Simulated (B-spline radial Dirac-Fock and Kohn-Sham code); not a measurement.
## Conversion-electron coefficients: Lv, 500 keV

Z = 116 (livermorium), transition energy 500 keV. Method: a Dirac-Hartree-Slater potential of the neutral atom with a Latter tail (no hole, which puts coefficients of high multipoles low close above an edge), finite nucleus with surface currents. Computed with a radial atomic solver. Subshells that would emit electrons below 1 keV are left out.

```
subshell  electron energy (keV)        E4        E5        M1        M2        M4
       K                 288.29     0.275     0.440      1.70      2.60      4.27
      L1                 456.07     0.521      1.59     0.383     0.948      4.80
      L2                 456.94      2.16      7.48    0.0995     0.239      1.84
      L3                 470.38     0.143     0.546  0.000503    0.0367      2.46
      M1                 488.08     0.178     0.589    0.0956     0.256      1.55
      M2                 488.56     0.701      2.58    0.0278    0.0714     0.617
      M3                 491.84    0.0484     0.196  0.000154    0.0121     0.906
      M4                 492.64   0.00861    0.0946  5.60e-06  0.000303    0.0273
      M5                 493.18   0.00297    0.0208  2.96e-06  1.07e-05    0.0135
      N1                 496.51    0.0570     0.193    0.0283    0.0775     0.489
      N2                 496.76     0.218     0.813   0.00832    0.0217     0.193
      N3                 497.70    0.0153    0.0629  4.71e-05   0.00378     0.292
      N4                 498.10   0.00323    0.0360  2.04e-06  0.000112    0.0103
      N5                 498.25   0.00113   0.00794  1.07e-06  3.88e-06   0.00515
      N6                 498.77  2.06e-06  4.28e-05  5.85e-09  2.97e-08  2.24e-05
      N7                 498.81  1.59e-06  3.11e-05  7.47e-09  2.20e-08  1.97e-06
   total                             4.45      15.1      2.36      4.31      17.9
```

Question: For a pure E5 transition, what fraction of decays emits a photon?

Answer: 1/(1 + α) = 0.0622 with the total α = 15.1; the total includes the outer subshells that are not listed.
